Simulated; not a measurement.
A set of 12 reactions (hydrogen abstraction), with CCSD(T)/CBS values in kJ/mol:

| reaction | ΔE |
| --- | --- |
| `CBI` + `[CH3]`• → `C[B]I`• + CH₄ | -17.0 |
| `[F][GeH]([F])[Cl]` + Cl• → `[F][Ge]([F])[Cl]`• + HCl | -64.5 |
| `CC[SiH2]O` + F• → `CC[SiH]O`• + H–F | -182.9 |
| `C[O][SnH2][OH]` + `[SiH3]`• → `C[O][SnH][OH]`• + SiH₄ | -81.5 |
| `O[SiH2]F` + Cl• → `O[SiH]F`• + HCl | -25.9 |
| `C#C[SiH](F)F` + `F[C](F)F`• → `C#C[Si](F)F`• + `FC(F)F` | -43.4 |
| `CC[SiH2]O` + `F[C](F)F`• → `CC[SiH]O`• + `FC(F)F` | -65.8 |
| `[CH3][SbH][CH3]` + H• → `[CH3][Sb][CH3]`• + H₂ | -158.9 |
| `[SH][GeH]([SH])[SH]` + F• → `[SH][Ge]([SH])[SH]`• + H–F | -244.3 |
| `[F][GaH][F]` + `[CH3]`• → `[F][Ga][F]`• + CH₄ | -107.1 |
| `[OH][AlH2]` + `[OH]`• → `[O][AlH2]`• + H₂O | 7.6 |
| `[CH3][SbH][CH3]` + Cl• → `[CH3][Sb][CH3]`• + HCl | -148.9 |

Computed with an electronic-structure code on PBE0-D4/def2-TZVP structures; ΔE is electronic, products minus reactants. CBS: MP2 limit from def2 TZ/QZ plus the TZ coupled-cluster correction, frozen cores. Small cases extrapolate CCSD(T) itself. DFT in def2-TZVPP. B3LYP here is the variant with VWN-RPA as its local correlation; programs differ in this. No spin–orbit coupling; open shells (•) take unrestricted orbitals. Spin–orbit coupling would lower the free atoms: a little for Cl, F. def2 core potentials past Kr. Bonds to Ga, Ge, I, Sb, Sn are less sure, by a few kJ/mol each and by 10 to 20 or more in all where they break to atoms, as the def2 sets lack core-valence functions. Scalar relativity is left out up to krypton. Each species was taken in one conformer, which may not be the lowest.

(1) Give the mean, mean absolute and largest difference (level minus CCSD(T)/CBS, kJ/mol) for: r2SCAN-D4, PBE0-D4, B3LYP-D4, ωB97M-V, B2PLYP, PBE, r2SCAN, B3LYP, MP2/def2-TZVPP, SCS-MP2/def2-TZVPP, CCSD/def2-TZVPP, SCS-MP2/def2-QZVPP, HF/CBS(def2), MP2/CBS(def2). (Estimate.)

The largest T1 diagnostic in the set is 0.019, for `C[O][SnH][OH]`• (customary mark 0.045).

CCSD(T)/CBS is a level of theory with its own doubt, and the functionals carry their triple-zeta basis error, so these figures describe this set and don't rank the functionals.

## Answers

(1) The program gave:
```csv
level,mean,mean absolute,largest
r2SCAN-D4,-7.0,8.6,-24.6
PBE0-D4,-5.3,6.7,-19.3
B3LYP-D4,-5.1,7.8,-17.8
ωB97M-V,-2.3,7.3,-17.4
B2PLYP,-2.3,4.4,-11.8
PBE,-18.5,19.2,-39.9
r2SCAN,-7.2,8.8,-24.7
B3LYP,-6.1,8.1,-17.7
MP2/def2-TZVPP,-4.0,7.1,-14.8
SCS-MP2/def2-TZVPP,3.1,4.4,10.6
CCSD/def2-TZVPP,7.6,8.1,23.8
SCS-MP2/def2-QZVPP,0.8,2.1,-5.4
HF/CBS(def2),37.6,37.6,113.8
MP2/CBS(def2),-8.0,10.5,-27.7
```

Wall-clock times of runs on species here (2 to 12 atoms): PBE0-D4/def2-TZVPP single point (31 runs), 0.05 to 10 s each on 2 to 4 threads; r2SCAN-D4/def2-TZVPP single point (31 runs), 0.2 to 12 s each on 2 to 4 threads; wB97M-V/def2-TZVPP single point (31 runs), 0.15 to 27 s each on 2 to 4 threads; CCSD(T)/def2-TZVPP single point (31 runs), 0.1 s to 4.8 min each on 2 to 4 threads, plus one NVIDIA H100 GPU for 4 of the runs; CCSD(T)/def2-QZVPP single point (15 runs), 0.15 to 53 s each on 2 to 4 threads, plus one NVIDIA H100 GPU for 2 of the runs; PBE0-D4/def2-TZVP vibrational analysis (28 runs), 0.15 s to 1.8 min each on 2 to 4 threads. They ran on various AMD EPYC, Arm Neoverse and Intel Xeon processors (where recorded). Some hosts and some GPUs were shared with other jobs. The program was a development build.
